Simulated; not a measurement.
Reactions of CH4ClFHfOS (`C[S][Hf]([OH])([F])[Cl]`).

Program: an electronic-structure code. Geometries: PBE0-D4/def2-TZVP. ΔE: electronic, gas phase. CCSD(T)/CBS adds triple-zeta CCSD(T) − MP2 to the extrapolated MP2 energy (def2 sets, frozen cores). This one scheme is used for every species. def2 core potentials past Kr. For Br, Cd, Hf, In, Sn outer-core shells are correlated without core-valence functions, which leaves a few kJ/mol of doubt a bond. Scalar relativity is left out up to krypton. One conformer a species, not always the lowest.

Problem. Order these by ΔE at CCSD(T)/CBS, lowest first. (An estimate is asked.)
A. `C[S][Hf]([OH])([F])[Cl]` + `[OH][Sn][Cl]` → `C[O][Sn][Cl]` + `[OH][Hf]([F])([SH])[Cl]`
B. `C[S][Hf]([OH])([F])[Cl]` + `[OH][Cd][SH]` → `[OH][Hf]([F])([SH])[Cl]` + `C[S][Cd][OH]`
C. `C[S][Hf]([OH])([F])[Cl]` + `[Cl][In]([Cl])[Br]` → `[OH][Hf]([F])([Cl])[Br]` + `C[S][In]([Cl])[Cl]`
D. `C[S][Hf]([OH])([F])[Cl]` + `C[Si]S` → `C[Si]SC` + `[OH][Hf]([F])([SH])[Cl]`

Solution. C (-0.44 eV), D (-0.15 eV), B (+0.04 eV), A (+0.24 eV).

Largest T1 diagnostic: 0.017, for `C[O][Sn][Cl]`.

Wall-clock times of runs on species here: PBE0-D4/def2-TZVP vibrational analysis (9 runs), 15 s to 2.8 min each. They ran on 2 to 4 threads of various Arm Neoverse and Intel Xeon processors (where recorded). Some shared hosts; development build.
